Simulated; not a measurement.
`[SH][Zn][Cl]` + H₂O → `[OH][Zn][SH]` + HCl at 600 K and 1 bar (formal hydrolysis of a Zn–Cl bond).

Calculated with an electronic-structure code (gas phase, PBE0-D4/def2-TZVP geometries, no zero-point term in ΔE). CCSD(T)/CBS is the MP2 limit (def2-TZVPP, def2-QZVPP) plus CCSD(T) − MP2 in def2-TZVPP, frozen cores. This one scheme is used for every species. Scalar relativity is left out up to krypton. Each species was taken in one conformer, which may not be the lowest.

| species | CCSD(T)/CBS energy (Eh) | H − E (kJ/mol) | S (J/(mol·K)) |
| --- | --- | --- | --- |
| `[SH][Zn][Cl]` | -2636.62673 | 63.0 | 354.9 |
| H₂O | -76.37941 | 76.8 | 212.8 |
| `[OH][Zn][SH]` | -2252.58768 | 98.4 | 363.6 |
| HCl | -460.38127 | 35.4 | 207.2 |

H − E and S are ideal-gas, rigid-rotor, harmonic terms from PBE0-D4/def2-TZVP, for one conformer and one mirror image of each species. 1 Eh = 2625.50 kJ/mol, R = 8.31446 J/(mol·K).

Task: By hand: ΔE, ΔH, ΔS and ΔG.

Result: ΔE = (-2252.58768) + (-460.38127) − (-2636.62673) − (-76.37941) = 0.03719 Eh = 97.6 kJ/mol. Δ(H − E) = 98.4 + 35.4 − 63.0 − 76.8 = -6.0, so ΔH = 91.6 kJ/mol. ΔS = 363.6 + 207.2 − 354.9 − 212.8 = 3.1 J/(mol·K). ΔG = 91.6 − 600 × (3.1)/1000 = 89.7 kJ/mol.

Task: By hand: the equilibrium constant, and the temperature at which ΔG would vanish if ΔH and ΔS stayed fixed.

Result: log₁₀ K = −ΔG/(RT ln 10) = -7.8. ΔG = 0 at ΔH/ΔS = 29548 K, far beyond where these terms or the molecules hold.

The number of gas molecules stays the same, so ΔS is small and ΔH decides. A doubt of 5 kJ/mol in ΔE shifts log₁₀ K by 0.4 here. Other conformers and mirror images would add mixing entropy, several J/(mol·K) or more a flexible species. These are equilibria of isolated gas molecules and say nothing of rates. Largest T1 diagnostic: 0.016 (customary marks: 0.02 for closed shells, 0.045 for open ones).

Wall times of runs on species here (2 to 5 atoms): CCSD(T)/def2-TZVPP single point (2 runs), 0.25 to 0.3 s each on 2 threads; PBE0-D4/def2-TZVPP single point (4 runs), 0.2 to 2.1 s each on 2 to 4 threads; CCSD(T)/def2-QZVPP single point (2 runs), 0.95 to 1.4 s each on 2 threads; PBE0-D4/def2-TZVP relaxation (4 runs), 0.65 to 17 s each on 2 to 4 threads; PBE0-D4/def2-TZVP vibrational analysis (4 runs), 0.8 to 43 s each on 2 to 4 threads. They ran on AMD EPYC 7R13 or Arm Neoverse V2 (where recorded). Some hosts were shared, and the program was a development build.
